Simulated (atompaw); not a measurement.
**Al (Z = 13) PAW (atompaw): all-electron and pseudo phase curves**

```
Element                 : Al (Z = 13)
Generator               : atompaw 4.2.0.5
Type                    : PAW
Functional              : PBEsol
Relativity              : non-relativistic
Frozen core             : [Ne]
Valence charge          : 3
Reference configuration : 3s2 3p1
Partial waves           : 3s (bound): rc 2.20 bohr; 3s channel at 4 Ry: rc 2.20 bohr; 3p (bound): rc 2.20 bohr; 3p channel at 3.7 Ry: rc 2.20 bohr; 3d channel at 0.35 Ry: rc 2.20 bohr; 3d channel at 2.6 Ry: rc 2.20 bohr
Local potential         : troulliermartins scheme with l = 3 at 0.5 Ry, radius 1.60 bohr
Core correction         : smooth core density matched at 1.20 bohr
Augmentation charge     : gaussian compensation charge, radius 1.65 bohr; PAW radius 2.20 bohr; waves and projectors: custom rrkj gramschmidtortho
```

The phase is arctan(r·u′/u) with u = r·R(r), unwrapped; energies in Ry, scanned from -3 to 5 Ry. A pole is an energy at which the radial function vanishes at the test radius. The pseudo phase is shifted by a multiple of π to meet the all-electron one at the reference energy, and phase errors are pseudo minus all-electron; the curves can meet again beyond the range given. Levels narrower than the energy grid can be missing from the lists of poles.

```csv
channel,radius (bohr),reference energy (Ry),"poles, all-electron","poles, pseudo",unbroken range about the reference energy with phases within 0.05 rad,phase error 1 Ry above the reference energy (rad)
s,2.21,-0.57,1.90,1.89,the whole range,-0.001
p,2.21,-0.20,2.74,2.74,the whole range,-0.002
d,2.21,0.35,3.27,3.27,below 4.4,-0.001
```

Phases in the p channel:

```tsv
E (Ry)	all-electron	pseudo
-3.00	1.281	1.279
-2.52	1.248	1.246
-2.04	1.202	1.201
-1.56	1.135	1.133
-1.08	1.023	1.022
-0.60	0.807	0.807
-0.12	0.314	0.314
0.36	-0.537	-0.539
0.84	-1.078	-1.079
1.32	-1.315	-1.316
1.80	-1.438	-1.439
2.28	-1.516	-1.516
2.76	-1.573	-1.573
3.24	-1.619	-1.619
3.72	-1.663	-1.663
4.20	-1.707	-1.707
4.68	-1.758	-1.759
```

The atompaw run behind this needed 0.42 s on one thread (processor not recorded).
